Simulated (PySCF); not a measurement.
A survey of ³¹P NMR shifts

Computed data (PySCF): GFN2-xTB geometry, shieldings: GIAO PBE0/pcSseg-1. Gas phase, relativity neglected, single conformer, rapidly exchanging positions averaged.

Shieldings were converted by a linear fit to measured shifts: ³¹P (scatter 18.1 ppm rms vs H3PO4, solution or neat liquid). Occasional misses reach two or three times the rms, and more in compound classes unlike the fitted ones.

(1) Give the ³¹P shifts of `CC(=O)c1cpcc(C)c1`, `CC(=O)c1cccpc1C`, `CC(=O)c1cc(C)ccp1`, `CC(=O)c1ccpcc1C`, `C#CCP1(=O)C=CCC=C1`.

(2) Order these by ³¹P shift, lowest first.
A. Cc1cc(C)pc(C=O)c1
B. CC(=O)c1cccc(C)p1
C. C#CC[P@@](=O)(C#CC)C=C
D. O=[P@@H]1CCc2ccccc21

## Answers

(1) 
| compound | environment | δ (ppm) |
| --- | --- | --- |
| CC(=O)c1cpcc(C)c1 | phosphorus bonded to 2 C, in a 6-membered ring | 197.2 |
| CC(=O)c1cccpc1C | phosphorus bonded to 2 C, in a 6-membered ring | 202.6 |
| CC(=O)c1cc(C)ccp1 | phosphorus bonded to 2 C, in a 6-membered ring | 199.9 |
| CC(=O)c1ccpcc1C | phosphorus bonded to 2 C, in a 6-membered ring | 217.1 |
| C#CCP1(=O)C=CCC=C1 | phosphorus bonded to 3 C, O, in a 6-membered ring | -11.0 |

(2) C (-11.5 ppm, phosphorus bonded to 3 C, O), D (9.5 ppm, phosphorus bonded to 2 C, O, H, in a 5-membered ring), A (208.4 ppm, phosphorus bonded to 2 C, in a 6-membered ring), B (235.6 ppm, phosphorus bonded to 2 C, in a 6-membered ring).

Timing: 9 timed runs behind this (PBE0/pcSseg-1 NMR shielding; inputs of 19 atoms) needed 35 s to 2.4 min of wall time each (median 46 s), on one thread of various Arm Neoverse and Intel Xeon processors (where recorded). Some hosts were shared with other jobs.
